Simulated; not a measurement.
Isomers of C2H6Be2Cl2 (singlet), relaxed with PBE-D4/def2-SVP; total energies from the program at B2PLYP/def2-TZVP.

```
isomer                 description  energy (Eh)
     A  (MeBe-mu-Cl)2 (C2H6Be2Cl2)  -1029.58714
     B  (ClBe-mu-Me)2 (C₂H₆Be₂Cl₂)  -1029.58404
```

Correlated methods freeze 12 core orbitals.

Problem. Work out the relative energies (1 Eh = 2625.5 kJ/mol) and the Boltzmann populations at 800 K from electronic energies alone (R = 8.314 J/mol/K).

Solution. ΔE: A 0.0, B 8.1 kJ/mol. RT = 6.65 kJ/mol. Factors exp(−ΔE/RT): A 1, B 0.296; sum 1.296. Populations: A 77.2 %, B 22.8 %. Zero-point energy, vibrational entropy and symmetry numbers are left out and can shift these; an error of 4 kJ/mol changes a ratio by a factor of 1.8. Over the other density-functional and correlated levels in def2 sets, the gap between A and B ranges from -7 to 25 kJ/mol.

Timing: two timed runs behind this (inputs of 12 atoms) took 6 s of wall time each, on 4 threads of Arm Neoverse V1. Launch command: `dft run in.yaml --threads 4 --pin off --events-out ev --progress --plain --max-ram 4787MiB`. The hosts were shared, and the program was a development build.
